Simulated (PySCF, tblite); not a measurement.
Isomers of C7H13NSSi, one GFN2-xTB conformer each. Single-point energies are computed at PBE0/pcSseg-1 (PySCF, gas phase, no added dispersion term), electronic only.

Question: Rank them by PBE0/pcSseg-1 energy, lowest first (kJ/mol).
A. `[CH:1]#[C:2][CH2:3][C@H:4]([CH2:5][C:6]([CH3:7])=[S:8])[NH:9][SiH3:10]` with C2–C3–C4–C5 59°, C3–C4–C5–C6 60°, C4–C5–C6–C7 -112°, C3–C4–N9–Si10 -151°
B. `[CH3:1][S:2]/[CH:3]=[C:4](\[CH3:5])[CH2:6][SiH2:7][CH2:8][C:9]#[N:10]` with C1–S2–C3–C4 -173°, C3–C4–C6–Si7 97°, C4–C6–Si7–C8 -47°, C6–Si7–C8–C9 -53°
C. `[CH3:1][CH:2]([CH3:3])[S:4][C@@H:5]1[CH2:6][Si@@H:7]1[CH2:8][C:9]#[N:10]` with C1–C2–S4–C5 -68°, C2–S4–C5–C6 174°, C6–Si7–C8–C9 98°

Answer: B (0.0), C (55.8), A (145.0).

As drawn, the lowest has a C≡N group, an Si–C bond and a C=C bond outside aromatic rings, which the highest lacks; the highest has a C≡C bond, an N–H bond and a C=S bond, which the lowest lacks. GFN2-xTB itself gives, in the same order: 21.0, 113.7, 0.0. GFN2-xTB puts C#CC[C@H](CC(C)=S)N[SiH3] lowest instead; measured from each level's own lowest isomer, the values differ by up to 145.0 kJ/mol (C#CC[C@H](CC(C)=S)N[SiH3]: 0.0 against 145.0).

Q: Which frontier levels, dipoles and rotational constants go with these structures?

A: 
```
                    SMILES  HOMO (eV, PBE0/pcSseg-1)  LUMO (eV)  dipole (D)       A, B, C (MHz)
     CS/C=C(\C)C[SiH2]CC#N                     -5.80       0.14        2.62  1242, 657.5, 483.4
CC(C)S[C@@H]1C[Si@@H]1CC#N                     -6.19      -0.07        4.70  1712, 509.4, 448.8
 C#CC[C@H](CC(C)=S)N[SiH3]                     -6.30      -1.99        2.87  1056, 689.2, 468.6
```

Q: What happens when harmonic zero-point energies from GFN2-xTB frequencies are added?

A: 
| SMILES | ZPE (kJ/mol) | electronic (kJ/mol) | with ZPE (kJ/mol) |
| --- | --- | --- | --- |
| CS/C=C(\C)C[SiH2]CC#N | 463.9 | 0.0 | 0.0 |
| CC(C)S[C@@H]1C[Si@@H]1CC#N | 474.9 | 55.8 | 66.7 |
| C#CC[C@H](CC(C)=S)N[SiH3] | 461.8 | 145.0 | 142.9 |

The zero-point energies span 13.1 kJ/mol. The order is unchanged.

Wall-clock times with 23 atoms in the input: PBE0/pcSseg-1 NMR shielding in PySCF (3 runs), 2 to 3 min each. They ran on one thread of Arm Neoverse N1. Each time covers all that its run computed. The hosts were shared with other jobs, which can slow a run.
